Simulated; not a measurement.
Rn III, configuration [Hg] 6p4.

Method: Dirac Kohn-Sham, BLYP, spin-unpolarised, spherical densities, point nucleus; open shells fill j = l - 1/2 first; computed with a radial shooting solver on a logarithmic mesh with Libxc functionals.

Energy parts (Ry):
| part | energy |
|---|---|
| total | -47242.8593 |
| kinetic | 56086.5655 |
| electron-nucleus | -120349.0561 |
| Hartree | 17869.5786 |
| exchange-correlation | -849.9473 |

Orbitals (lengths in bohr, moments of r in powers of bohr):
orbital  occ.  eigenvalue (Ry)      <r^2>       <r^4>  small-component weight
1s1/2       2        -7238.400  0.0003148   2.778e-07                1.09e-01
2s1/2       2        -1317.912   0.004692  0.00003898                2.54e-02
2p1/2       2        -1267.757   0.003277  0.00002274                2.55e-02
2p3/2       4        -1065.455   0.004452  0.00003891                2.21e-02
3s1/2       2        -324.1957    0.03036    0.001397                8.61e-03
3p1/2       2        -301.5161    0.02747    0.001201                8.56e-03
3p3/2       4        -255.7597    0.03371    0.001780                7.57e-03
3d3/2       4        -219.0747    0.02553    0.001149                7.46e-03
3d5/2       6        -209.4993    0.02721    0.001290                7.20e-03
4s1/2       2        -78.32388     0.1435     0.02964                3.03e-03
4p1/2       2        -68.34234     0.1446     0.03081                2.93e-03
4p3/2       4        -56.83856     0.1742     0.04455                2.55e-03
4d3/2       4        -40.72542     0.1777     0.04930                2.34e-03
4d5/2       6        -38.58358     0.1876     0.05482                2.25e-03
4f5/2       6        -17.54819     0.1937     0.07014                1.90e-03
4f7/2       8        -17.03061     0.1992     0.07410                1.86e-03
5s1/2       2        -16.16375     0.6620      0.6223                8.85e-04
5p1/2       2        -12.54874     0.7400      0.7952                7.95e-04
5p3/2       4        -10.13876     0.9015       1.185                6.70e-04
5d3/2       4         -4.96966      1.274       2.566                4.83e-04
5d5/2       6         -4.64328      1.359       2.928                4.56e-04
6s1/2       2         -2.92807      3.678       19.73                1.80e-04
6p1/2       2         -2.03437      4.904       36.19                1.34e-04
6p3/2       2         -1.71555      6.148       56.71                1.07e-04

The highest occupied level is 6p3/2 at -23.341 eV. Summed over all electrons, <r^2> = 55.53 bohr^2, which gives a Langevin (diamagnetic) susceptibility term of -44 x 10^-6 cm^3/mol. The density falls to 0.001 e/bohr^3 at r = 4.00 bohr. For comparison, the ionisation energy in NIST's Atomic Spectra Database is 29 eV (semi-empirical). In exact Kohn-Sham theory the highest level is minus the ionisation energy, but local and semilocal functionals leave it too shallow, through self-interaction and a potential that decays too fast; potentials with the right tail come closer.

Beside tabulated values, note that spin-unpolarised runs miss the spin-polarisation part of the exchange energy of open shells.

Timing: the calculation behind this took 0.19 s (wall time) on one thread (processor not recorded).
